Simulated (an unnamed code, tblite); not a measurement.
Cost and result up the ladder for CH₂₆Sn₁₅, a nanocrystal cut from the lattice of tin (1 of the caps CH3) (42 atoms). The state is a singlet with charge 0. Geometry: PBE-D4/def2-SVP.

```xyz
42

Sn   -1.034   -4.983    1.124
Sn    3.917    2.864    0.682
Sn    1.442   -1.028    0.893
Sn   -2.730   -1.078    2.849
Sn   -0.252    2.859    2.641
Sn   -2.136    1.092   -1.156
Sn   -4.602   -2.849   -0.952
Sn    0.344    5.033   -1.347
Sn    0.901   -3.521   -0.302
Sn   -3.380   -3.472    1.507
Sn    3.371    0.407   -0.579
Sn    1.569    4.362    1.099
Sn   -2.949   -1.222   -2.544
Sn   -0.505    2.747   -2.751
Sn   -0.922    0.457    1.312
C     5.178   -0.798   -0.835
H    -1.401   -6.476    0.314
H    -0.375   -5.396    2.678
H     5.061    3.799   -0.235
H     4.654    2.553    2.226
H     2.098   -1.362    2.475
H    -2.021   -1.433    4.396
H    -4.170   -0.152    3.153
H     0.436    2.490    4.195
H    -1.695    3.784    2.934
H    -3.578    1.997   -0.778
H    -5.030   -4.304   -1.801
H    -6.079   -1.989   -0.640
H     1.423    5.980   -2.328
H    -1.048    6.022   -1.027
H     2.373   -4.443   -0.423
H     0.344   -3.260   -1.925
H    -4.498   -4.400    2.473
H     4.907   -1.760   -1.311
H     5.895   -0.254   -1.480
H     5.641   -0.991    0.151
H     2.706    0.725   -2.155
H     1.970    5.835    1.944
H    -1.541   -2.116   -3.023
H    -3.782   -0.769   -4.002
H     0.876    1.837   -3.275
H    -1.379    3.215   -4.179
```

The unnamed code on 2 threads of AMD EPYC 7R13 on a shared host and a share (18 GiB) of an NVIDIA H100 80GB HBM3; xTB runs through tblite. Times are rough, summed over both states, and most runs start from the orbitals of an earlier one. PBE0-D4/def2-SVP serves as the yardstick here, not as an exact answer. The other state is a triplet.

In the def2 sets Sn takes a core potential; there is no spin–orbit coupling. The xTB rows come from tblite. Single mean-field runs in def2-SVP are fitted with def2-universal-jkfit.

xTB has no spin-polarisation term.

```
                        level  functions  wall time  vertical triplet (eV)  difference from PBE0-D4/def2-SVP (eV)
                     GFN1-xTB        191          –                   1.78                                  -1.69
                     GFN2-xTB        165          –                   1.21                                  -2.25
PBE-D4/def2-SVP (with forces)        534       17 s                   2.92                                  -0.54
             PBE0-D4/def2-SVP        534       20 s                   3.46                                   0.00
```
